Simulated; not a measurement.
Reaction (cleavage of the Ge–Si bond): `CB1O[SiH]1[GeH3]` + `NB(O)F` → `NB(F)[O][GeH3]` + `CB1O[SiH2]1`

Isolated molecules relaxed with PBE0-D4/def2-TZVP; ΔE leaves out vibrations. CCSD(T)/CBS is the MP2 limit (def2-TZVPP, def2-QZVPP) plus CCSD(T) − MP2 in def2-TZVPP, frozen cores. Functionals use def2-TZVPP. For Ge outer-core shells are correlated without core-valence functions, which leaves a few kJ/mol of doubt a bond. Scalar relativity is left out up to krypton. One conformer a species, not always the lowest.

`CB1O[SiH]1[GeH3]`:

Cartesian coordinates in Å:
```
C -2.478 -0.360 0.800
B -1.214 -0.018 -0.019
O -0.695 1.122 -0.503
Si 0.429 -0.143 -0.997
Ge 2.601 0.211 -0.108
H -2.198 -0.846 1.740
H -3.096 -1.081 0.257
H -3.077 0.526 1.023
H 0.453 -0.242 -2.482
H 3.280 1.442 -0.732
H 2.516 0.409 1.414
H 3.479 -1.020 -0.394
```

`NB(O)F`:

```xyz
7

N    -0.717    0.521    0.298
B     0.065   -0.491   -0.285
O     1.428   -0.534   -0.303
F    -0.561   -1.512   -0.879
H    -1.720    0.482    0.271
H    -0.350    1.328    0.768
H     1.855    0.207    0.129
```

`NB(F)[O][GeH3]`:

Z-matrix (Å, degrees):
```
Ge
O 1 1.790
H 1 1.535 2 108.9
H 1 1.532 2 104.0 3 119.1
H 1 1.535 2 108.9 3 -121.8
B 2 1.355 1 124.6 3 60.9
F 6 1.352 2 119.6 1 -0.0
N 6 1.401 2 122.1 1 180.0
H 8 1.003 6 122.5 2 -180.0
H 8 1.003 6 122.1 2 -0.0
```

`CB1O[SiH2]1`:

Cartesian coordinates in Å:
```
C 0.434 -1.523 -0.408
B 0.040 -0.106 0.067
O -0.028 0.484 1.275
Si -0.520 1.717 0.137
H 0.717 -2.173 0.423
H 1.266 -1.466 -1.116
H -0.397 -1.982 -0.952
H -1.910 2.165 0.400
H 0.398 2.882 0.176
```

| level | ΔE (kJ/mol) | difference from CCSD(T)/CBS |
| --- | --- | --- |
| r2SCAN-D4 | -10.0 | 4.0 |
| ωB97M-V | -18.2 | -4.2 |
| B2PLYP | -20.5 | -6.5 |
| r2SCAN | -10.2 | 3.8 |
| PBE0 | -2.8 | 11.2 |
| MP2/def2-TZVPP | -21.6 | -7.6 |
| CCSD(T)/def2-TZVPP | -19.2 | -5.2 |
| HF/def2-QZVPP | -42.2 | -28.2 |
| MP2/def2-QZVPP | -19.1 | -5.1 |
| MP2/CBS(def2) | -16.4 | -2.4 |
| CCSD(T)/CBS | -14.0 | 0 |

Largest T1 diagnostic among the species: 0.015.

From PBE to PBE0 (25 % exact exchange), in def2-TZVPP and without D4, ΔE moves by −4.5 kJ/mol. In def2-TZVPP, CCSD(T) changes the Hartree–Fock value by +21.5 kJ/mol (the triples alone add +2.4 kJ/mol) and MP2 changes it by +19.0 kJ/mol.

CCSD(T)/CBS has its own doubt, a few kJ/mol and more with outer-core shells, so smaller differences from it don't rank the levels.

Wall times of runs on species here (7 to 12 atoms): PBE0-D4/def2-TZVPP single point (4 runs), 1.5 to 4 s each on 2 to 4 threads; r2SCAN-D4/def2-TZVPP single point (4 runs), 2.5 to 6 s each on 2 to 4 threads; wB97M-V/def2-TZVPP single point (4 runs), 4.8 to 14 s each on 2 to 4 threads; MP2/def2-QZVPP single point (4 runs), 8.5 to 28 s each on 2 to 4 threads; PBE0-D4/def2-TZVP vibrational analysis (2 runs), 46 to 90 s each on 2 threads; CCSD(T)/def2-TZVPP single point (4 runs), 26 s to 5.1 min each on 2 to 4 threads. They ran on Arm Neoverse V2 or Intel Xeon Platinum 8559C (where recorded). Some hosts were shared with other jobs. The program was a development build.
